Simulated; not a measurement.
Neutral lutetium, 71 electrons, occupied as [Xe] 4f14 5d1 6s2. Method: scalar-relativistic Kohn-Sham, r2SCAN, spin-polarised, spherical densities, finite nucleus; open shells are filled with parallel spins first (spin-orbit coupling, left out, can overturn this in heavy ions); meta-GGA in the generalised Kohn-Sham scheme; Fermi nuclear charge, rms radius 5.37 fm; computed with a radial shooting solver on a logarithmic mesh with Libxc functionals.

Unscreened Slater integrals over Kohn-Sham orbitals (eV). They are taken over the spin-up orbitals. Empty in this configuration: 6p.

\begin{tabular}{lr}
integral & value \\ \hline
F0(5d,5d) & 8.8415 \\
F2(5d,5d) & 4.1649 \\
F4(5d,5d) & 2.6232 \\
F0(5d,6s) & 7.4322 \\
G2(5d,6s) & 2.7292 \\
F0(5d,4f) & 12.209 \\
F2(5d,4f) & 2.3517 \\
F4(5d,4f) & 1.0730 \\
G1(5d,4f) & 1.1076 \\
G3(5d,4f) & 0.84320 \\
G5(5d,4f) & 0.62871 \\
F0(5d,5p) & 11.366 \\
F2(5d,5p) & 4.6427 \\
G1(5d,5p) & 5.0694 \\
G3(5d,5p) & 3.0586 \\
F0(5d,6p) & 5.7909 \\
F2(5d,6p) & 2.1451 \\
G1(5d,6p) & 1.8459 \\
G3(5d,6p) & 1.2225 \\
F0(6s,6s) & 6.7693 \\
F0(6s,4f) & 8.8816 \\
G3(6s,4f) & 0.25854 \\
F0(6s,5p) & 8.5161 \\
G1(6s,5p) & 0.58885 \\
F0(6s,6p) & 5.5242 \\
G1(6s,6p) & 3.2081 \\
F0(4f,4f) & 35.332 \\
F2(4f,4f) & 16.536 \\
F4(4f,4f) & 10.329 \\
F6(4f,4f) & 7.4188 \\
F0(4f,5p) & 21.309 \\
F2(4f,5p) & 7.0052 \\
G2(4f,5p) & 3.5853 \\
G4(4f,5p) & 2.7519 \\
F0(4f,6p) & 6.4375 \\
F2(4f,6p) & 0.52904 \\
G2(4f,6p) & 0.13159 \\
G4(4f,6p) & 0.11609 \\
F0(5p,5p) & 17.600 \\
F2(5p,5p) & 9.4346 \\
F0(5p,6p) & 6.2641 \\
F2(5p,6p) & 1.0897 \\
G0(5p,6p) & 0.19482 \\
G2(5p,6p) & 0.25215 \\
F0(6p,6p) & 4.8218 \\
F2(6p,6p) & 2.5477 \\
\end{tabular}

Derived for the open shells (J is the average intra-shell exchange parameter used in DFT+U). 5d: Racah B = F2/49 - 5 F4/441 = 0.05526 eV, C = 35 F4/441 = 0.2082 eV, C/B = 3.77, F4/F2 = 0.630, J = (F2 + F4)/14 = 0.4849 eV.

Cost: the run behind this took 0.46 s (wall time) on one thread (processor not recorded).
